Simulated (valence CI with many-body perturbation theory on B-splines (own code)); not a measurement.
**E1 transitions of Sg2+**

Calculated by relativistic CI+MBPT: four valence electrons over a frozen Dirac-Fock core [Rn] 5f14, a basis of 7 s, 7 p, 8 d, 6 f, 4 g, 1 h functions for each j, with the one-electron correlation potential Σ1 (screened to all orders), the two-electron term Σ2, the three-electron term Σ3, Breit, model QED; selected single and double excitations, second order for the rest, scaled by the run's own slope (own B-spline code, finite nucleus).

No measured spectrum was set against this ion. As an estimate, terms of the open shell hold to 2 to 4 % of their energy, and close levels can change places; different configurations can be misplaced against each other by 1,000 to 8,000 cm⁻¹. Among the levels kept, up to 410 cm⁻¹ of a level comes from second order outside the variational space, and about a tenth of that is noise between levels of different J, which matters for small intervals.

Lines 51 to 100 of 564 in falling wavelength, among levels below 99276 cm⁻¹, chosen from the strongest by gf and those to the six lowest levels. Wavelengths and rates use the calculated energies, so an error of 2000 cm⁻¹ moves a line at 2020 Å by 4 % and its rate by three times that or more. Electric multipoles are in the length gauge, E1 and E2 with the static RPA response of the core. Weak lines are less certain than strong ones. Lines between different terms over intervals too small for the method are left out, as are lines whose strength nearly cancels. Where a level lies close to another of its J and parity, the split of strength between their lines is uncertain. The highest levels of a list are the least certain.

Levels are named by their leading jj configuration (3d3/2^4 stands for four electrons in 3d with j = 3/2), which in mixed levels can hold well under half, so a name can repeat and another be missing. Letters in brackets count levels of one name in rising energy.

```csv
λ vac (Å),Upper,Lower,A (s⁻¹),S (a.u.)
2020,(6d3/2^2 6d5/2 7p1/2) J=1 [a],(6d3/2^2 6d5/2 7s) J=1 [a],9.13e+07,1.11e+00
2011,(6d3/2 6d5/2^2 7p1/2) J=4 [b],(6d3/2 6d5/2^2 7s) J=5 [a],3.08e+07,1.11e+00
2003,(6d3/2 6d5/2 7s 7p1/2) J=3 [b],(6d3/2 6d5/2 7s^2) J=3,7.40e+07,2.06e+00
2002,(6d3/2^3 7p1/2) J=2,(6d3/2^2 7s^2) J=2,6.61e+07,1.31e+00
2001,(6d3/2 6d5/2^2 7p1/2) J=3 [e],(6d3/2^2 6d5/2^2) J=2 [c],4.96e+07,1.37e+00
1987,(6d3/2 6d5/2 7s 7p3/2) J=5 [a],(6d3/2^2 6d5/2^2) J=5,5.10e+07,2.17e+00
1986,(6d3/2 6d5/2^2 7p1/2) J=4 [d],(6d3/2 6d5/2^3) J=4 [a],4.91e+07,1.71e+00
1986,(6d3/2 6d5/2 7s 7p1/2) J=4 [b],(6d3/2 6d5/2 7s^2) J=4,1.23e+08,4.28e+00
1984,(6d3/2^2 7s 7p1/2) J=1 [b],(6d3/2^2 7s^2) J=2,2.33e+07,2.70e-01
1981,(6d3/2 6d5/2^2 7p1/2) J=4 [a],(6d3/2 6d5/2^2 7s) J=4 [a],4.10e+07,1.42e+00
1980,(6d3/2^2 6d5/2 7p1/2) J=2 [b],(6d3/2^2 6d5/2 7s) J=2 [a],1.31e+08,2.50e+00
1978,(6d5/2^2 7s 7p1/2) J=4 [b],(6d3/2^3 6d5/2) J=4,1.02e+08,3.51e+00
1978,(6d3/2 6d5/2 7s 7p1/2) J=2 [a],(6d3/2 6d5/2 7s^2) J=3,7.67e+07,1.47e+00
1973,(6d3/2^2 6d5/2 7p1/2) J=4,(6d3/2^2 6d5/2 7s) J=4 [a],7.32e+07,2.50e+00
1966,(6d3/2 6d5/2^2 7p1/2) J=3 [a],(6d3/2 6d5/2^2 7s) J=4 [a],5.91e+07,1.55e+00
1966,(6d3/2 6d5/2 7s 7p1/2) J=0,(6d3/2^2 6d5/2 7s) J=1 [a],1.77e+08,6.66e-01
1962,(6d3/2 6d5/2 7s 7p1/2) J=3 [a],(6d3/2^2 7s^2) J=2,2.77e+07,7.23e-01
1962,(6d5/2^2 7s 7p3/2) J=3,(6d3/2^2 6d5/2^2) J=3 [b],3.66e+07,9.54e-01
1961,(6d3/2^2 7s 7p1/2) J=1 [c],(6d3/2^2 6d5/2 7s) J=1 [a],1.32e+08,1.47e+00
1961,(6d3/2^2 6d5/2 7p1/2) J=2 [b],(6d3/2^2 6d5/2 7s) J=3 [a],2.12e+07,3.94e-01
1958,(6d3/2^2 6d5/2 7p1/2) J=3 [a],(6d3/2^2 6d5/2 7s) J=3 [a],1.79e+08,4.64e+00
1957,(6d3/2 6d5/2^2 7p1/2) J=1 [c],(6d3/2^2 6d5/2^2) J=2 [c],1.26e+08,1.39e+00
1955,(6d3/2^2 6d5/2 7p3/2) J=5 [a],(6d3/2^2 6d5/2^2) J=6,5.86e+07,2.37e+00
1955,(6d3/2^2 6d5/2 7p3/2) J=4 [c],(6d3/2 6d5/2^2 7s) J=4 [c],3.87e+07,1.28e+00
1954,(6d3/2 6d5/2^2 7p1/2) J=0 [a],(6d3/2 6d5/2^2 7s) J=1 [a],2.69e+08,9.90e-01
1953,(6d3/2 6d5/2 7s 7p3/2) J=4 [c],(6d3/2 6d5/2^3) J=4 [a],6.02e+07,1.99e+00
1951,(6d3/2 6d5/2 7s 7p1/2) J=2 [d],(6d3/2^2 6d5/2 7s) J=1 [b],5.27e+07,9.66e-01
1949,(6d3/2^2 6d5/2 7p1/2) J=2 [b],(6d3/2^2 6d5/2 7s) J=1 [a],2.21e+07,4.05e-01
1949,(6d3/2^2 6d5/2 7p3/2) J=3 [b],(6d3/2 6d5/2^2 7s) J=3 [e],3.56e+07,9.11e-01
1942,(6d3/2 6d5/2 7s 7p1/2) J=3 [e],(6d3/2 6d5/2 7s^2) J=4,6.48e+07,1.64e+00
1937,(6d3/2 6d5/2^2 7p1/2) J=4 [c],(6d3/2^2 6d5/2^2) J=4 [a],1.05e+08,3.40e+00
1932,(6d3/2^2 7s 7p3/2) J=3 [a],(6d3/2 6d5/2^2 7s) J=4 [a],4.91e+07,1.22e+00
1925,(6d3/2^2 7s 7p1/2) J=1 [b],(6d3/2^4) J=0 [a],1.96e+08,2.07e+00
1924,(6d3/2 6d5/2^2 7p1/2) J=5 [a],(6d3/2 6d5/2^2 7s) J=5 [a],8.49e+07,3.28e+00
1922,(6d3/2^3 7p1/2) J=2,(6d3/2^3 7s) J=2,1.85e+08,3.24e+00
1917,(6d3/2 6d5/2^2 7p1/2) J=4 [a],(6d3/2^2 6d5/2 7s) J=4 [b],1.61e+08,5.03e+00
1914,(6d3/2^2 6d5/2 7p3/2) J=5 [b],(6d3/2 6d5/2^2 7s) J=4 [c],6.29e+07,2.39e+00
1913,(6d3/2^2 6d5/2 7p3/2) J=6,(6d3/2^2 6d5/2^2) J=6,5.44e+07,2.45e+00
1912,(6d3/2 6d5/2^2 7p1/2) J=6,(6d3/2 6d5/2^2 7s) J=6,2.40e+08,1.07e+01
1912,(6d3/2 6d5/2 7s 7p1/2) J=4 [b],(6d3/2^2 6d5/2 7s) J=5,3.20e+07,9.93e-01
1908,(6d3/2 6d5/2^2 7p1/2) J=1 [c],(6d3/2^2 6d5/2^2) J=1,9.77e+07,1.00e+00
1907,(6d5/2^2 7s 7p1/2) J=4 [c],(6d3/2 6d5/2^2 7s) J=4 [b],6.85e+07,2.11e+00
1905,(6d3/2^2 7s 7p1/2) J=1 [b],(6d3/2^3 7s) J=2,2.63e+07,2.70e-01
1905,(6d3/2 6d5/2^2 7p1/2) J=3 [e],(6d3/2 6d5/2^2 7s) J=4 [c],4.55e+07,1.09e+00
1902,(6d3/2^2 6d5/2 7p3/2) J=4 [d],(6d3/2 6d5/2^2 7s) J=4 [c],4.96e+07,1.52e+00
1900,(6d3/2 6d5/2 7s 7p3/2) J=4 [b],(6d3/2 6d5/2^2 7s) J=3 [e],4.49e+07,1.37e+00
1894,(6d3/2 6d5/2^2 7p3/2) J=1,(6d3/2^2 6d5/2^2) J=2 [c],1.03e+08,1.04e+00
1894,(6d3/2 6d5/2^2 7p1/2) J=3 [c],(6d3/2 6d5/2^2 7s) J=2 [c],1.33e+08,3.13e+00
1892,(6d3/2 6d5/2^2 7p1/2) J=4 [b],(6d3/2 6d5/2^2 7s) J=4 [a],3.31e+07,9.95e-01
1889,(6d3/2^2 6d5/2 7p1/2) J=2 [a],(6d3/2^3 7s) J=2,7.28e+07,1.21e+00
```

Time and hardware: the run behind this took 5.1 min of wall time on one thread of Intel Xeon at 2.3 GHz. The host was shared with other jobs.
